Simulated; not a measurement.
The same path of C₂H₂Te (5 atoms, charge 0, multiplicity 1) was run twice with different band settings. Made: C2–H5.

Level of theory: UKS PBE0-D4/def2-mTZVP.

Relaxed end points:

```xyz
5
Properties=species:S:1:pos:R:3
C -0.737 -1.117 0.394
C 0.096 -0.302 0.086
Te 1.609 0.961 -0.401
H -1.486 -1.826 0.663
H 0.568 2.210 -0.784
```

```xyz
5
Properties=species:S:1:pos:R:3
C -0.656 -0.781 0.277
C 0.235 0.014 -0.027
Te 2.001 1.060 -0.449
H -1.448 -1.447 0.533
H -0.082 1.081 -0.376
```

Common settings: movable images 7; climbing image yes; spring 5.0 eV/Å²; optimiser quadratic models (default); force threshold 0.03 eV/Å; end points relaxed.

| run | start path | iteration limit |
| --- | --- | --- |
| 1 | through a guess of the saddle point | 50 |
| 2 | straight line | 60 |

Task: What does each run give, and how far can it be trusted?

Result: Run 1: converged after 13 iterations, highest image 1.413 eV above the first end. A vibrational analysis at the climbing image gives one clearly imaginary mode, 875i cm⁻¹: a first-order saddle point.
Run 2: converged after 8 iterations, highest image 1.413 eV above the first end. Another band between the same ends (7 images) ends at a top of the same energy, where a vibrational analysis finds 1 clearly imaginary mode.

Wall time of the runs: PBE0-D4/def2-mTZVP relaxation (2 runs, 5 atoms), 17 to 46 s each; PBE0-D4/def2-mTZVP vibrational analysis, 46 s; PBE0-D4/def2-mTZVP path search (2 runs, 5 atoms), 2.3 to 3.5 min each. They ran on 2 threads of Arm Neoverse V1. This isn't a like-for-like benchmark. The hosts were shared, and the program was a development build.
